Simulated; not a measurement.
Task: These are the eigenvalues of the occupied orbitals of an atom or ion with whole-number occupations (hartree). Calculated with a radial shooting solver on a logarithmic mesh with Libxc functionals: Dirac Kohn-Sham, BLYP, spin-unpolarised, spherical densities, finite nucleus; Fermi nuclear charge, rms radius of each element as measured or else 0.836 A^(1/3) + 0.57 fm.

| orbital | eigenvalue |
|---|---|
| 1s1/2 | -3683.809 |
| 2s1/2 | -726.8320 |
| 2p1/2 | -702.2795 |
| 2p3/2 | -601.1983 |
| 3s1/2 | -229.4056 |
| 3p1/2 | -218.3590 |
| 3p3/2 | -195.1011 |
| 3d3/2 | -177.2564 |
| 3d5/2 | -172.3773 |
| 4s1/2 | -99.53463 |
| 4p1/2 | -94.64778 |
| 4p3/2 | -87.51154 |
| 4d3/2 | -79.74350 |
| 4d5/2 | -78.27641 |

Which element is it, and in what charge state? The configuration may be excited. Open shells, if any, fill j = l - 1/2 first.

Result: Z = 86, radon, charge +42: Rn42+ in [Kr] 4d8. The list shows which subshells hold electrons but not how many an open one holds; the 1s level, -3683.8 hartree, gives Z - s = 85.8 by -(Z - s)^2/2, which with screening and relativity narrows Z to a few neighbours, and the depths of the outer levels then fix element, charge and occupations together.

Run time: the run behind this took 0.14 s of wall time on one thread (processor not recorded).
